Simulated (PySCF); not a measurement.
One of the candidates below gave these computed data.

All candidates are C7H12O.

| technique | computed result |
| --- | --- |
| UV, first state | lowest singlet excitation: 5.53 eV (224 nm, f = 0.883) [TDDFT PBE0/def2-SVPD] |
| 1H NMR | chemical shifts (computed TMS as zero) by class: 6.79 (1 H), 6.08 (1 H), 5.68 (1 H), 5.38 (1 H), 3.72 (2 H), 1.90 (3 H), 1.40 (3 H) ppm [GIAO PBE0/pcSseg-1] |
| Rotational structure | rotational constants A, B, C: 9.601, 0.625, 0.593 GHz [GFN2-xTB] |
| Triplet | lowest triplet excitation (Tamm–Dancoff): 3.18 eV [TDA PBE0/def2-SVPD] |
| NMR, other nuclei | isotropic shieldings of nuclei other than C and H, by class: 197 (1 O) ppm [GIAO PBE0/pcSseg-1] |
| Polarisability | 101.2 au [PBE0/def2-SVPD] |
| 13C NMR | chemical shifts (computed TMS as zero) by class: 157.1 (1 C), 134.7 (1 C), 130.6 (1 C), 109.4 (1 C), 65.3 (1 C), 22.4 (1 C), 17.3 (1 C) ppm [GIAO PBE0/pcSseg-1] |
| Dipole | 1.10 D [PBE0/def2-SVPD] |

Electronic properties: PySCF, gas phase, density fitting. Levels stand in brackets. Isolated species at its GFN2-xTB geometry (one conformer only). Each NMR value is the plain mean over a class of atoms that symmetry, rotation or inversion makes alike.

Question: Which candidate is it?
A. `CC(=O)C(C)=C(C)C`
B. `C=C/C=C/[C@@H](C)CO`
C. `C/C=C/C=C/OCC`

Answer: C. It is `C/C=C/C=C/OCC`. Numbering: `[CH3:1]/[CH:2]=[CH:3]/[CH:4]=[CH:5]/[O:6][CH2:7][CH3:8]`. Its formula, C7H12O, gives 2 degrees of unsaturation: 0 rings and 2 π bonds in the structure found. 7 carbons fall into 7 classes; from least to most shielded: vinylic carbon bearing oxygen [C5] (157.1 ppm), alkene CH carbon [C3] (134.7 ppm), alkene CH carbon [C2] (130.6 ppm), alkene CH carbon [C4] (109.4 ppm), sp3 carbon bound to oxygen [C7] (65.3 ppm), allylic carbon [C1] (22.4 ppm), methyl carbon [C8] (17.3 ppm). Hydrogen classes from least to most shielded: 1 H on a vinylic carbon bearing oxygen, C5 (6.79 ppm), 1 H on an alkene CH carbon, C3 (6.08 ppm), 1 H on an alkene CH carbon, C2 (5.68 ppm), 1 H on an alkene CH carbon, C4 (5.38 ppm), 2 H on an sp3 carbon bound to oxygen, C7 (3.72 ppm), 3 H on an allylic carbon, C1 (1.90 ppm), 3 H on a methyl carbon, C8 (1.40 ppm). The other shieldings belong to: 197 ppm, ether oxygen [O6]. The optimised geometry has point group Cs and is an asymmetric top.

The others, at the same levels:
- `CC(=O)C(C)=C(C)C` fails: its computed 13C shifts are 204.0 (1 C), 158.9 (1 C), 135.6 (1 C), 32.3 (1 C), 26.2 (1 C), 26.0 (1 C), 18.4 (1 C) ppm, 1H shifts are 2.42 (3 H), 2.26 (3 H), 1.88 (3 H), 1.88 (3 H) ppm and lowest singlet excitation is 3.83 eV (324 nm, f = 0.001) (against 5.53 eV).
- `C=C/C=C/[C@@H](C)CO` fails: its computed 13C shifts are 146.7 (1 C), 144.8 (1 C), 143.1 (1 C), 124.6 (1 C), 71.5 (1 C), 47.5 (1 C), 18.6 (1 C) ppm, 1H shifts are 6.59 (1 H), 6.52 (1 H), 5.54 (1 H), 5.54 (1 H), 5.42 (1 H), 3.73 (1 H), 3.35 (1 H), 2.22 (1 H), 1.01 (3 H), 0.88 (1 H) ppm and rotational constant A is 3.347 GHz (against 9.601 GHz).

Each candidate is one conformer, not necessarily the lowest. The conformers computed, where there is a choice (atom-mapped SMILES and torsion angles):
- `[CH3:1]/[CH:2]=[CH:3]/[CH:4]=[CH:5]/[O:6][CH2:7][CH3:8]`: C2–C3–C4–C5 180°, C4–C5–O6–C7 0°, C5–O6–C7–C8 180°
- `[CH3:1][C:2](=[O:3])[C:4]([CH3:5])=[C:6]([CH3:7])[CH3:8]`: C1–C2–C4–C5 25°
- `[CH2:1]=[CH:2]/[CH:3]=[CH:4]/[C@@H:5]([CH3:6])[CH2:7][OH:8]`: C1–C2–C3–C4 178°, C3–C4–C5–C6 129°, C4–C5–C7–O8 64°, H–O8–C7–C5 -53°

Wall-clock times with 20 atoms in the input: PBE0/pcSseg-1 NMR shielding (3 runs), 83 to 84 s each; TDDFT PBE0/def2-SVPD (2 runs), 1.8 to 1.9 min each. They ran on one thread of various AMD EPYC and Intel Xeon processors. Each time covers all that its run computed. The hosts were shared, so the times are rough.
